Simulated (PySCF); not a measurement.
Positional isomers: benzothiophene ethynyl+boryl. Isolated molecules, 0 K electronic values unless said otherwise. One relaxed conformer stands for each flexible species; it need not be the lowest. Strings in code marks are SMILES.

The S1 excitation (TDA) from two functionals at the same geometries (PBE0-D3(BJ)/def2-SVP), both in PySCF: PBE-D3(BJ)/def2-TZVP and ωB97X-D3(BJ)/def2-TZVP. Excitations are Tamm–Dancoff values on a coarser integration grid. The basis has no diffuse functions, so Rydberg states are missing or too high.

```json
[
 {"species": "`Bc1c(C#C)ccc2ccsc12`", "PBE-D3(BJ)/def2-TZVP (eV)": "2.92", "ωB97X-D3(BJ)/def2-TZVP (eV)": "4.14"},
 {"species": "`Bc1c(C#C)ccc2sccc12`", "PBE-D3(BJ)/def2-TZVP (eV)": "3.07", "ωB97X-D3(BJ)/def2-TZVP (eV)": "4.22"},
 {"species": "`Bc1cc(C#C)c2sccc2c1`", "PBE-D3(BJ)/def2-TZVP (eV)": "3.19", "ωB97X-D3(BJ)/def2-TZVP (eV)": "4.41"},
 {"species": "`c12ccc(cc2sc(B)c1)C#C`", "PBE-D3(BJ)/def2-TZVP (eV)": "3.12", "ωB97X-D3(BJ)/def2-TZVP (eV)": "4.19"},
 {"species": "`s1c(cc2c1c(ccc2)C#C)B`", "PBE-D3(BJ)/def2-TZVP (eV)": "2.94", "ωB97X-D3(BJ)/def2-TZVP (eV)": "4.21"},
 {"species": "`Bc1c(cc2c(scc2)c1)C#C`", "PBE-D3(BJ)/def2-TZVP (eV)": "3.04", "ωB97X-D3(BJ)/def2-TZVP (eV)": "4.24"}
]
```

Over these rows, drawn at random from the members with no instability flagged (it was tested for open shells, ions and some series alone), PBE minus ωB97X-D3(BJ): mean -1.19 eV, from -1.27 eV to -1.08 eV.
